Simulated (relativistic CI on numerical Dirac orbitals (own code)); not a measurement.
## Rf XXII: sensitivity of the levels to the model

Base calculation: Dirac-Coulomb-Breit CI, orbitals from a KLI potential per configuration, a model potential for QED, unscaled Slater integrals.

Configuration list (outside the closed core [Xe] 4f14 5d10): 5f³6s², 5f⁵, 5f⁴6s, 5f³6s6p, 5f²6s²6p, 5f²6s6p², 5f²6s²5g, 5f²6s²6d, 5f6s²6p6d, 5f²6s²7s, 5f6s²6p², 5f6s6p³, 6s²6p³, 6s²5g6p², 6s²6p²6d, 6s²6p²7s. Double excitations out of closed p, d and f shells are left out; levels of such configurations are missing from the list, as are those of other unlisted configurations, and high levels can miss mixing partners.

Variants: (1) one mean potential for all configurations. Shifts of the energy above 5f³6s² ⁴I°9/2, in cm⁻¹, for the lowest level and the first level of each name with at least 55 % of one term (blank where a level changes its place among those of its configuration and J or its character, or is not in the variant):

```
         Level      Base    Δ(1)
 5f³6s² ⁴I°9/2       0.0     0.0
5f³6s² ⁴I°11/2   28994.2  +164.0
5f³6s² ⁴I°13/2   47101.3  +177.3
 5f³6s² ⁴F°5/2   50799.7  +100.1
 5f³6s² ⁴G°7/2   61472.1   +95.4
5f³6s² ²K°13/2   72393.6  +228.3
 5f³6s² ²D°5/2   95515.1  +228.1
 5f³6s² ²H°9/2  100592.5  +168.3
 5f³6s² ⁴D°7/2  103063.0  +127.9
5f³6s² ²I°13/2  105803.1  +201.5
5f³6s² ²L°17/2  110271.5  +171.2
   5f⁴6s ⁶I7/2  115734.5  -211.0
   5f⁴6s ⁶I9/2  126285.6  -210.6
 5f³6s² ²F°7/2  134728.3  +188.1
```

At this charge transitions that keep the count of f electrons are usually good to a few per cent. Terms inside the open d or f shell come out 10 to 20 % too wide with unscaled integrals. Levels that differ in their count of f electrons can be misplaced by several ten thousand cm⁻¹, since the correlation energy of f electrons is missing or only estimated; rates across such gaps can be off by orders of magnitude.

Ionisation energy from one configuration of each of the two ions, the ground ones as tabulated or assumed: base 474.407 eV.

LS names give the leading component of a level, which can be under half, so a name can repeat, a term be missing and a line seem to break the LS rules.

Time and hardware: of two timed runs behind this, the shorter took 1.6 s of wall time and the longer 3.4 s, on one thread of Arm Neoverse N1. The hosts were shared, so the times are rough.
